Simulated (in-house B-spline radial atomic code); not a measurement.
Ionisation energies along the 66-electron series, configuration 1s2 2s2 2p6 3s2 3p6 3d10 4s2 4p6 4d10 4f14 5s2 5p1/2(2) 5p3/2(2), as differences of self-consistent energies. Dirac energy differences include first-order Breit, QED and recoil terms. NIST's values go from ground level to ground level; the uncertainty of those that are theory runs from under 0.1 % in few-electron ions to several per cent in heavy many-electron ones. Computed with a B-spline radial code for spherical atoms: Dirac-Hartree-Fock, jj configuration that fills j = l - 1/2 first, finite nuclei.

For ions that NIST doesn't list, the configuration is carried over from the isoelectronic series.

A number in brackets counts the electrons of a j subshell.

```
  ion                   configuration after  ionisation energy (eV)  IE/(q+1)² (eV)  -ε less Coulomb ΔSCF (eV)  Breit and QED recoil part (eV)
Db39+  [Kr] 4d10 4f14 5s2 5p1/2(2) 5p3/2(1)                  1475.3         0.92208                    0.51247                         -1.6455
Sg40+  [Kr] 4d10 4f14 5s2 5p1/2(2) 5p3/2(1)                  1537.1         0.91438                    0.51441                         -1.7332
Bh41+  [Kr] 4d10 4f14 5s2 5p1/2(2) 5p3/2(1)                  1600.0         0.90704                     0.5164                          -1.824
Hs42+  [Kr] 4d10 4f14 5s2 5p1/2(2) 5p3/2(1)                  1664.2         0.90005                    0.51843                         -1.9178
Mt43+  [Kr] 4d10 4f14 5s2 5p1/2(2) 5p3/2(1)                  1729.6         0.89337                    0.52049                         -2.0149
Ds44+  [Kr] 4d10 4f14 5s2 5p1/2(2) 5p3/2(1)                       ?               ?                          ?                               ?
Rg45+  [Kr] 4d10 4f14 5s2 5p1/2(2) 5p3/2(1)                  1864.0          0.8809                    0.52471                         -2.2186
Cn46+  [Kr] 4d10 4f14 5s2 5p1/2(2) 5p3/2(1)                       ?               ?                          ?                               ?
Fl48+  [Kr] 4d10 4f14 5s2 5p1/2(2) 5p3/2(1)                  2074.7         0.86411                     0.5312                         -2.5486
Mc49+  [Kr] 4d10 4f14 5s2 5p1/2(2) 5p3/2(1)                  2147.4         0.85897                     0.5334                         -2.6653
Lv50+  [Kr] 4d10 4f14 5s2 5p1/2(2) 5p3/2(1)                       ?               ?                          ?                               ?
Ts51+  [Kr] 4d10 4f14 5s2 5p1/2(2) 5p3/2(1)                  2296.5          0.8493                    0.53782                         -2.9093
Og52+  [Kr] 4d10 4f14 5s2 5p1/2(2) 5p3/2(1)                  2372.9         0.84475                    0.54003                         -3.0366
```

Q: Fill in the row of Ds44+.

A: ionisation energy (eV): 1796.2; IE/(q+1)² (eV): 0.887; -ε less Coulomb ΔSCF (eV): 0.52258; Breit and QED recoil part (eV): -2.1151.

Q: Fill in the row of Cn46+.

A: ionisation energy (eV): 1933.0; IE/(q+1)² (eV): 0.87506; -ε less Coulomb ΔSCF (eV): 0.52685; Breit and QED recoil part (eV): -2.3253.

Q: Fill in the row of Lv50+.

A: ionisation energy (eV): 2221.4; IE/(q+1)² (eV): 0.85404; -ε less Coulomb ΔSCF (eV): 0.53561; Breit and QED recoil part (eV): -2.7856.

Timing: 26 timed runs behind this took 0.62 to 2.2 s of wall time each (median 0.98 s), on one thread (processor not recorded).
